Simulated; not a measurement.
The numbers below are computed, except where a source is named.
Spin polarisation of the 6p1 shell in Po3+. Start: [Hg] 6p(up 0.5, down 0.5); electrons of 6p are moved from spin down to spin up, other shells keep equal spins. Level of theory: non-relativistic Kohn-Sham, TPSS, spin-polarised, spherical densities, point nucleus; meta-GGA in the generalised Kohn-Sham scheme (a radial shooting solver on a logarithmic mesh with Libxc functionals).

moment (Bohr magnetons)  E - E(0) (eV)  e(6p up) (eV)  e(6p down) (eV)  6s down minus up (eV)  5d down minus up (eV)
0                                0.000        -29.392          -29.392                  0.000                  0.000
0.25                            -0.018        -29.528          -29.248                  0.277                  0.039
0.5                             -0.070        -29.657          -29.099                  0.554                  0.079
0.75                            -0.157        -29.779          -28.946                  0.830                  0.118
1                               -0.278        -29.894          -28.792                  1.103                  0.159

At moment 1 the spin-polarisation energy is -0.278 eV and the 6p exchange splitting 1.102 eV, that is 1.102 eV per Bohr magneton; E = -I m^2/4 would give I = 1.112 eV.

Cost: 5 timed runs behind this took 0.26 s of wall time each, on one thread (processor not recorded).
